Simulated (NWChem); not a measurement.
System: C₅H₄O; SMILES C1(C#C)=COC1

NWChem input:

```
start job
memory heap 200 mb stack 900 mb global 1100 mb
geometry units angstroms noautoz
  C     -0.002182    -2.736256     0.000000
  C      0.041408    -1.521020     0.000000
  C      0.055548    -0.118296     0.000000
  C      0.956165     0.892261     0.000000
  O      0.095567     1.945446     0.000000
  C     -0.988057     0.977274     0.000000
  H     -0.032593    -3.809932     0.000000
  H      2.038781     1.036599     0.000000
  H     -1.601500     1.079375    -0.907559
  H     -1.601500     1.079375     0.907559
end
basis spherical
  * library def2-tzvp
end
dft
  xc m06-2x
  iterations 150
  semidirect filesize 400000000
  mulliken
end
task dft energy
```

Parts of the log:

```
             Northwest Computational Chemistry Package (NWChem) 7.3.0
             --------------------------------------------------------

 CS  symmetry detected

                             Geometry "geometry" -> ""
                             -------------------------

 Output coordinates in angstroms (scale by  1.889725989 to convert to a.u.)

  No.       Tag          Charge          X              Y              Z
 ---- ---------------- ---------- -------------- -------------- --------------
    1 C                    6.0000    -0.00638980    -2.73417160     0.00000000
    2 C                    6.0000     0.03965218    -1.51902603     0.00000000
    3 C                    6.0000     0.05662252    -0.11633342     0.00000000
    4 C                    6.0000     0.95927676     0.89240429     0.00000000
    5 O                    8.0000     0.10080560     1.94732363     0.00000000
    6 C                    6.0000    -0.98476974     0.98134011     0.00000000
    7 H                    1.0000    -0.03896717    -3.80778405     0.00000000
    8 H                    1.0000     2.04218180     1.03455752     0.00000000
    9 H                    1.0000    -1.59800548     1.08467869    -0.90755900
   10 H                    1.0000    -1.59800548     1.08467869     0.90755900

 Effective nuclear repulsion energy (a.u.)     194.2461248744

      Symmetry information
      --------------------

 Group name             Cs
 Group number              2
 Group order               2
 No. of unique centers     9

                                 NWChem DFT Module
                                 -----------------

 Summary of "ao basis" -> "ao basis" (spherical)
 ------------------------------------------------------------------------------
       Tag                 Description            Shells   Functions and Types
 ---------------- ------------------------------  ------  ---------------------
 C                         def2-tzvp                11       31   5s3p2d1f
 O                         def2-tzvp                11       31   5s3p2d1f
 H                         def2-tzvp                 4        6   3s1p

      Symmetry analysis of basis
      --------------------------

        a'        142
        a"         68

            General Information
            -------------------
          SCF calculation type: DFT
          Wavefunction type:  closed shell.
          No. of atoms     :    10
          No. of electrons :    42
           Alpha electrons :    21
            Beta electrons :    21
          Charge           :     0
          Spin multiplicity:     1
          Use of symmetry is: on ; symmetry adaption is: on
          Maximum number of iterations: 150
          AO basis - number of functions:   210
                     number of shells:    82
          Convergence on energy requested:  1.00D-06
          Convergence on density requested:  1.00D-05
          Convergence on gradient requested:  5.00D-04

              XC Information
              --------------
                       M06-2X Method XC Functional
                     Hartree-Fock (Exact) Exchange  0.540
                        M06-2X Exchange Functional  1.000
                      M06-2X Correlation Potential  1.000

             Grid Information
             ----------------
          Grid used for XC integration:  medium
          Radial quadrature: Mura-Knowles
          Angular quadrature: Lebedev.
          Tag              B.-S. Rad. Rad. Pts. Rad. Cut. Ang. Pts.
          ---              ---------- --------- --------- ---------
          C                   0.70       49          12.0       434
          O                   0.60       49          14.0       434
          H                   0.35       45          13.0       434
          Grid pruning is: on
          Number of quadrature shells:   429
          Spatial weights used:  Erf1

      Superposition of Atomic Density Guess
      -------------------------------------

 Sum of atomic energies:        -265.14018505

      Non-variational initial energy
      ------------------------------

 Total energy =    -268.693980
 1-e energy   =    -742.287719
 2-e energy   =     279.347614
 HOMO         =      -0.242945
 LUMO         =      -0.011609

      Symmetry analysis of molecular orbitals - initial
      -------------------------------------------------

  Numbering of irreducible representations:

     1 a'          2 a"

  Orbital symmetries:

     1 a'          2 a'          3 a'          4 a'          5 a'
     6 a'          7 a'          8 a'          9 a'         10 a'
    11 a'         12 a'         13 a"         14 a'         15 a'
    16 a'         17 a'         18 a"         19 a"         20 a'
    21 a"         22 a"         23 a'         24 a'         25 a'
    26 a'         27 a"         28 a'         29 a'         30 a'
    31 a"

------------------------------------------------------------
EAF file 0: "./job.aoints.0" size=547880960 bytes
------------------------------------------------------------
               write      read    awrite     aread      wait
               -----      ----    ------     -----      ----
     calls:     1045         0         0         0         0
   data(b): 5.48e+08  0.00e+00  0.00e+00  0.00e+00
   time(s): 0.00e+00  0.00e+00  0.00e+00  0.00e+00  0.00e+00
rate(mb/s): 0.00e+00  0.00e+00
------------------------------------------------------------

     ---------------------------------------------
      Total Density - Mulliken Population Analysis
     ---------------------------------------------

    Atom       Charge   Shell Charges
 -----------   ------   -------------------------------------------------------
    1 C    6     6.30   0.86  1.12  0.60  0.47  0.06  1.22  1.47  0.47  0.01  0.00  0.01
    2 C    6     6.03   0.86  1.12  0.60  0.43  0.11  1.19  1.27  0.32  0.02  0.09  0.01
    3 C    6     6.34   0.86  1.12  0.55  0.63  0.14  1.23  1.36  0.31  0.02  0.12  0.01
    4 C    6     5.65   0.86  1.12  0.56  0.53  0.12  1.04  1.02  0.30  0.03  0.07  0.01
    5 O    8     8.50   0.79  1.18  0.59  0.96  0.26  1.90  2.10  0.67  0.00  0.03  0.00
    6 C    6     5.87   0.86  1.12  0.54  0.64  0.10  1.06  1.13  0.29  0.02  0.09  0.01
    7 H    1     0.74   0.21  0.42  0.09  0.02
    8 H    1     0.84   0.24  0.45  0.13  0.02
    9 H    1     0.86   0.24  0.46  0.14  0.02
   10 H    1     0.86   0.24  0.46  0.14  0.02

   convergence    iter        energy       DeltaE   RMS-Dens  Diis-err
 ---------------- ----- ----------------- --------- --------- ---------
 d= 0,ls=0.0,diis     1   -267.9341881663 -4.62D+02  7.58D-03  6.96D-01
 d= 0,ls=0.0,diis     2   -267.9686892969 -3.45D-02  1.97D-03  4.43D-01
 d= 0,ls=0.0,diis     3   -268.0063936599 -3.77D-02  9.08D-04  5.47D-02
 d= 0,ls=0.0,diis     4   -268.0109114053 -4.52D-03  2.68D-04  6.12D-03
 d= 0,ls=0.0,diis     5   -268.0115253324 -6.14D-04  1.20D-04  7.53D-04
  Resetting Diis
 d= 0,ls=0.0,diis     6   -268.0116098418 -8.45D-05  3.32D-05  5.84D-05
 d= 0,ls=0.0,diis     7   -268.0116166528 -6.81D-06  1.37D-05  2.45D-06
 d= 0,ls=0.0,diis     8   -268.0116165021  1.51D-07  7.54D-06  4.45D-06

         Total DFT energy =     -268.011616502073
      One electron energy =     -746.439266838157
           Coulomb energy =      321.200134580643
    Exchange-Corr. energy =      -37.018609118997
 Nuclear repulsion energy =      194.246124874438

 Numeric. integr. density =       41.999991966250

                  Occupations of the irreducible representations
                  ----------------------------------------------

                     irrep           alpha         beta
                     --------     --------     --------
                     a'               17.0         17.0
                     a"                4.0          4.0

                       DFT Final Molecular Orbital Analysis
                       ------------------------------------

 Vector   19  Occ=2.000000D+00  E=-3.908848D-01  Symmetry=a"
              MO Center=  5.0D-02, -1.1D+00, -3.4D-16, r^2= 2.9D+00
   Bfn.  Coefficient  Atom+Function         Bfn.  Coefficient  Atom+Function
  ----- ------------  ---------------      ----- ------------  ---------------
    39      0.272188   2 C  pz               42      0.238696   2 C  pz
     8      0.212762   1 C  pz               70      0.186526   3 C  pz
    11      0.178258   1 C  pz               73      0.166830   3 C  pz
   132     -0.166946   5 O  pz              135     -0.144166   5 O  pz
   138     -0.105668   5 O  pz               76      0.099365   3 C  pz

 Vector   20  Occ=2.000000D+00  E=-3.396065D-01  Symmetry=a'
              MO Center= -1.8D-02, -1.8D+00,  5.7D-16, r^2= 2.5D+00
   Bfn.  Coefficient  Atom+Function         Bfn.  Coefficient  Atom+Function
  ----- ------------  ---------------      ----- ------------  ---------------
     6      0.289551   1 C  px               37      0.274402   2 C  px
    40      0.246361   2 C  px                9      0.241279   1 C  px
    12      0.142615   1 C  px               43      0.124236   2 C  px
    68     -0.098062   3 C  px              162     -0.095738   6 C  py
   160      0.089046   6 C  s                71     -0.085515   3 C  px

 Vector   21  Occ=2.000000D+00  E=-2.774015D-01  Symmetry=a"
              MO Center=  2.3D-01, -4.0D-01, -6.3D-16, r^2= 4.0D+00
   Bfn.  Coefficient  Atom+Function         Bfn.  Coefficient  Atom+Function
  ----- ------------  ---------------      ----- ------------  ---------------
    70     -0.235883   3 C  pz                8      0.224394   1 C  pz
    73     -0.218779   3 C  pz              132      0.213184   5 O  pz
   101     -0.201424   4 C  pz              104     -0.192804   4 C  pz
    11      0.186161   1 C  pz               76     -0.183600   3 C  pz
   135      0.183462   5 O  pz              138      0.172494   5 O  pz

[...]
```

Level: M06-2X/def2-TZVP. All runs use the structure optimised with PBE0/def2-SVP.
